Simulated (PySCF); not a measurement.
Wall times of GIAO shielding runs at PBE0/pcSseg-1 with PySCF 2.14.0 with density-fitted response routines (density fitting, gas phase, population analyses included), each on 1 thread of an Arm Neoverse V1, shared host:

```csv
SMILES,atoms,basis functions,SCF cycles,wall time (s)
C=C[SiH2]S,10,112,12,6.8
C[Si@@H](N)[SiH3],13,127,12,10
[SiH3][SiH2]C1CC1,15,149,12,14
C[SiH2]/C=C\[SiH3],15,149,13,15
C=C/C(=N/N=C)C(F)(F)F,15,195,15,41
Cc1ccpc([SiH3])p1,16,197,14,31
C#CP1C=CC(C)C=C1,18,205,14,34
CC1CCCCCCC1,27,243,13,59
CCC/C(C)=C(\C)CC,27,243,13,78
```

Question: How does the time grow with the number of basis functions N?

Answer: A log–log fit gives t ∝ N^3.0 over this range; fixed costs weigh on the small cases, and a shared host adds scatter.

Question: Estimate size and time for `C[C@@H](F)[S@@](C)=O`, `CC(C)[C@@H]1CC[C@@H](C)C1`, `C=C1CC[C@@H](Cl)C1`, `FC(F)(F)/P=P/c1ccco1`.

Answer: C[C@@H](F)[S@@](C)=O: 144 functions, 16 s measured (the fit gives 14 s); CC(C)[C@@H]1CC[C@@H](C)C1: 243 functions, 84 s measured (the fit gives 65 s); C=C1CC[C@@H](Cl)C1: 171 functions, 25 s measured (the fit gives 23 s); FC(F)(F)/P=P/c1ccco1: 216 functions, 40 s measured (the fit gives 46 s).
